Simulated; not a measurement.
Results of a calculation; reference values are marked as such.
Species: Hs II. Configuration: [Rn] 5f14 6d5 7s2 (the NIST ground configuration). Code: a radial shooting solver on a logarithmic mesh with Libxc functionals. Model: non-relativistic Kohn-Sham, TPSS, spin-polarised, spherical densities, point nucleus; open shells are filled with parallel spins first (spin-orbit coupling, left out, can overturn this in heavy ions); meta-GGA in the generalised Kohn-Sham scheme; relativity is left out, which matters for an element this heavy.

Normalised radial functions P(r) = r R(r), r in bohr:

r,6p down,6d down,7s up
0.0005463,0.0004,0.0000,0.0089
0.0006411,0.0006,0.0000,0.0103
0.0007584,0.0008,0.0000,0.0121
0.00089,0.0011,0.0000,0.0140
0.001044,0.0015,0.0000,0.0161
0.001226,0.0020,0.0000,0.0185
0.00145,0.0027,0.0000,0.0214
0.001701,0.0037,0.0000,0.0244
0.001997,0.0051,0.0001,0.0276
0.002343,0.0068,0.0001,0.0311
0.00275,0.0092,0.0001,0.0348
0.003253,0.0125,0.0002,0.0388
0.003817,0.0167,0.0004,0.0425
0.004479,0.0222,0.0006,0.0458
0.005257,0.0293,0.0009,0.0486
0.006218,0.0389,0.0015,0.0504
0.007297,0.0504,0.0023,0.0506
0.008563,0.0645,0.0036,0.0487
0.01005,0.0816,0.0055,0.0442
0.01179,0.1016,0.0084,0.0364
0.01395,0.1251,0.0129,0.0242
0.01637,0.1489,0.0191,0.0087
0.01921,0.1719,0.0279,-0.0103
0.02254,0.1909,0.0400,-0.0314
0.02667,0.2018,0.0570,-0.0536
0.0313,0.1976,0.0780,-0.0711
0.03673,0.1733,0.1034,-0.0807
0.0431,0.1242,0.1321,-0.0779
0.05058,0.0491,0.1612,-0.0593
0.05983,-0.0520,0.1868,-0.0224
0.07021,-0.1549,0.1986,0.0248
0.08239,-0.2402,0.1892,0.0730
0.09669,-0.2786,0.1501,0.1067
0.1144,-0.2398,0.0730,0.1090
0.1342,-0.1179,-0.0292,0.0700
0.1575,0.0656,-0.1415,-0.0038
0.1848,0.2553,-0.2339,-0.0883
0.2169,0.3738,-0.2713,-0.1466
0.2566,0.3470,-0.2219,-0.1420
0.3011,0.1572,-0.0871,-0.0632
0.3534,-0.1377,0.1025,0.0619
0.4147,-0.4197,0.2870,0.1761
0.4905,-0.5556,0.3982,0.2158
0.5756,-0.4470,0.3719,0.1436
0.6755,-0.1235,0.2089,-0.0149
0.7927,0.3082,-0.0519,-0.1944
0.9303,0.7081,-0.3446,-0.3176
1.1,0.9707,-0.6113,-0.3254
1.291,1.0220,-0.7739,-0.2029
1.515,0.9069,-0.8291,0.0137
1.778,0.6957,-0.7877,0.2637
2.104,0.4541,-0.6714,0.4925
2.469,0.2635,-0.5288,0.6281
2.897,0.1336,-0.3864,0.6626
3.4,0.0593,-0.2627,0.6033
3.99,0.0219,-0.1612,0.4792
4.72,0.0061,-0.0842,0.3261
5.539,0.0014,-0.0398,0.1968
6.5,0.0002,-0.0162,0.1017
7.627,0.0000,-0.0055,0.0439
9.023,0.0000,-0.0014,0.0146
10.59,0.0000,-0.0003,0.0040
12.43,0.0000,0.0000,0.0009

6p down: eigenvalue -50.011 eV, 4 radial nodes at r = 0.0551, 0.149, 0.329, 0.708 bohr, <r> = 1.38 bohr, 90 % of the charge inside 1.98 bohr. 6d down (empty): eigenvalue -15.719 eV, 3 radial nodes at r = 0.129, 0.325, 0.770 bohr, <r> = 1.88 bohr, 90 % of the charge inside 2.85 bohr. 7s up: eigenvalue -11.962 eV, 6 radial nodes at r = 0.0177, 0.0647, 0.156, 0.328, 0.667, 1.50 bohr, <r> = 3.18 bohr, 90 % of the charge inside 4.57 bohr.

Run time: the calculation behind this took 0.32 s (wall time) on one thread (processor not recorded).
